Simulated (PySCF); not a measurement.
Cl$_{2}$Sn, charge -1, doublet, geometry from GFN2-xTB (such geometries of metal compounds can be far from the true shape) (a state made from the parent by changing its charge; the spin is typed, not shown lowest) (core potentials on Sn).

PySCF was given this input:
```python
from pyscf import gto, scf, dft

mol = gto.Mole()
mol.atom = '''
    Sn    0.01076359   -0.01024665    0.63912643
    Cl    1.23230621    1.55893049   -0.93616015
    Cl   -1.26396382   -1.52879329   -0.94362347
'''
mol.basis = 'def2-svp'
mol.ecp = {'Sn': 'def2-svp'}
mol.charge = -1
mol.spin = 1
mol.verbose = 4
mol.build()

mf = dft.UKS(mol)
mf.xc = 'wb97x_v'
mf.grids.atom_grid = (99, 590)
mf.grids.prune = None
mf.kernel()
```

### Question
What does this run give for the <S^2>, nuclear repulsion energy?

### Answer

```
Property                        Value
------------------------  -----------
<S^2>                           0.754
nuclear repulsion energy  194.5415 Eh
```

<S^2> belongs to the state on which the SCF converged, which isn't shown to be the lowest. The nuclear repulsion energy doesn't depend on that state: it follows from the geometry and the nuclear charges, with that of Sn reduced by the core electrons its potential replaces.
